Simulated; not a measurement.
Species: Db+. Configuration: [Rn] 5f14 6d1 7s2 7p1 (not the ground configuration). Calculated with a radial shooting solver on a logarithmic mesh with Libxc functionals: Dirac Kohn-Sham, PBEsol, spin-unpolarised, spherical densities, point nucleus; open shells fill j = l - 1/2 first.

Unscreened Slater integrals over Kohn-Sham orbitals (eV). Large and small components are both included. Empty in this configuration: 6d5/2.

integral,value
"F0(7p1/2,7p1/2)",7.1730
"F0(7p1/2,6d3/2)",8.3909
"G1(7p1/2,6d3/2)",2.7571
"F0(7p1/2,7s1/2)",7.7870
"G1(7p1/2,7s1/2)",5.1144
"F0(7p1/2,5f7/2)",9.2242
"G4(7p1/2,5f7/2)",0.33883
"F0(7p1/2,6d5/2)",8.2683
"G3(7p1/2,6d5/2)",2.1754
"F0(6d3/2,6d3/2)",11.579
"F2(6d3/2,6d3/2)",6.0719
"F0(6d3/2,7s1/2)",9.6488
"G2(6d3/2,7s1/2)",3.5402
"F0(6d3/2,5f7/2)",14.559
"F2(6d3/2,5f7/2)",4.3959
"G3(6d3/2,5f7/2)",1.6297
"G5(6d3/2,5f7/2)",1.2527
"F0(6d3/2,6d5/2)",11.188
"F2(6d3/2,6d5/2)",5.8427
"G2(6d3/2,6d5/2)",5.8202
"G4(6d3/2,6d5/2)",3.8453
"F0(7s1/2,7s1/2)",8.6628
"F0(7s1/2,5f7/2)",10.990
"G3(7s1/2,5f7/2)",0.54274
"F0(7s1/2,6d5/2)",9.4519
"G2(7s1/2,6d5/2)",3.8391
"F0(5f7/2,5f7/2)",27.079
"F2(5f7/2,5f7/2)",13.545
"F4(5f7/2,5f7/2)",8.9080
"F6(5f7/2,5f7/2)",6.5687
"F0(5f7/2,6d5/2)",13.738
"F2(5f7/2,6d5/2)",3.8709
"F4(5f7/2,6d5/2)",1.9092
"G1(5f7/2,6d5/2)",1.6395
"G3(5f7/2,6d5/2)",1.3298
"G5(5f7/2,6d5/2)",1.0304
"F0(6d5/2,6d5/2)",10.840
"F2(6d5/2,6d5/2)",5.6733
"F4(6d5/2,6d5/2)",3.7432

Run time: the calculation behind this took 0.33 s on one thread (processor not recorded).
